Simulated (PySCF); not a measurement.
**Ionisation energy of Pa⁵³⁺ by level of theory**

Pa⁵³⁺ [Kr] 4d2 (3F) → Pa⁵⁴⁺ [Kr] 4d1 (2D), as a difference of total energies. Calculation: PySCF 2.14, in an even-tempered Gaussian basis (18 s from 7.4 bohr⁻², ratio 2.5; 14 p from 9.7 bohr⁻², ratio 2.5; 8 d from 9.7 bohr⁻², ratio 2.5; 4 f from 39 bohr⁻², ratio 2.7; 3 g from 59 bohr⁻², ratio 2.7); scalar relativity by spin-free X2C-1e. The calculations carry no spin-orbit coupling.

```csv
method,ionisation energy (eV)
UHF,3089.4
B97-3,3091.4
r2SCAN0,3091.1
```

Spin-orbit coupling is strong in these open shells (close to jj coupling). The scalar numbers leave it out and a first-order estimate fails, so it can dominate the gap to the real levels.

Breit and QED terms and the two-electron picture change are absent.

For comparison: 3119 ± 5 eV (theoretical estimate listed by NIST; NIST Atomic Spectra Database, ionization energies).
